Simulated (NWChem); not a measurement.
|  | SMILES | formula | geometry optimised at |
|---|---|---|---|
| A | [CH3][Ga]([Cl])[Cl] | CH3Cl2Ga | B3LYP/6-31G* (spherical d) |
| B | NC[Si@H](N)F | CH7FN2Si | B3LYP/6-31G* (spherical d) |
| C | ClBr | BrCl | PBE0/def2-SVP |
| D | [O]=[Mo]([F])(=[S])[Cl] | MoSOClF | PBE0/def2-SVP |

Q: Rank by dipole moment, lowest first, as NWChem gives it at LDA (Slater exchange, VWN5)/def2-SVP; def2 core potentials past Kr. Flexible species stand in one conformer each, which need not be the lowest.

A: C (0.46 D), D (0.87 D), B (2.08 D), A (2.79 D)
